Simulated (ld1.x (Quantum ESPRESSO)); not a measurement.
# Transferability test, TM semilocal potential for ytterbium (Yb)

- Element: Yb (Z = 70)
- Generator: ld1.x (Quantum ESPRESSO) 7.5
- Type: norm-conserving Troullier–Martins (semilocal form)
- Functional: PBEsol
- Relativity: scalar-relativistic
- Frozen core: [Kr] 4d10 5s2
- Valence charge: 22
- Reference configuration: 4f14 5p6 5d0 6s2 6p0
- Partial waves: 6s (bound): rc 3.15 bohr; 5p (bound): rc 1.65 bohr; 5d (bound, empty): rc 2.60 bohr; 4f (bound): rc 1.00 bohr
- Local potential: the f channel
- Core correction: Bessel-smoothed model core inside 0.50 bohr

Energies are relative to the spin-unpolarised reference configuration 4f14 5p6 5d0 6s2 6p0; without spin polarisation the order of configurations can differ from experiment. Not all tests gave a result: 2 of 7 tests not solved or not reliable. Left out of the table: 4f14 5p6 5d0 6s0 6p2 (solver errors, printed error -12.5 eV); 4f14 5p6 5d0 6s1 6p1 (pseudo-atom not self-consistent, printed error -3278 eV).

```json
{"valence configuration": "4f14 5p6 5d0 6s1 6p0", "charge": "+1", "ΔE all-electron (eV)": "6.544", "error AE − PS (meV)": "-1.9"}
{"valence configuration": "4f14 5p6 5d0 6s0 6p0", "charge": "+2", "ΔE all-electron (eV)": "18.670", "error AE − PS (meV)": "-22"}
{"valence configuration": "4f13 5p6 5d0 6s0 6p0", "charge": "+3", "ΔE all-electron (eV)": "45.297", "error AE − PS (meV)": "+103"}
{"valence configuration": "4f14 5p6 5d1 6s0 6p0", "charge": "+1", "ΔE all-electron (eV)": "9.448", "error AE − PS (meV)": "-26"}
{"valence configuration": "4f14 5p5 5d0 6s2 6p0", "charge": "+1", "ΔE all-electron (eV)": "33.040", "error AE − PS (meV)": "-77"}
```

A Bessel basis up to 400 Ry misses an occupied level by 0.02 Ry, so cutoffs and ghosts were not judged.

The run behind this took 4.2 s (wall time) on one thread (processor not recorded).
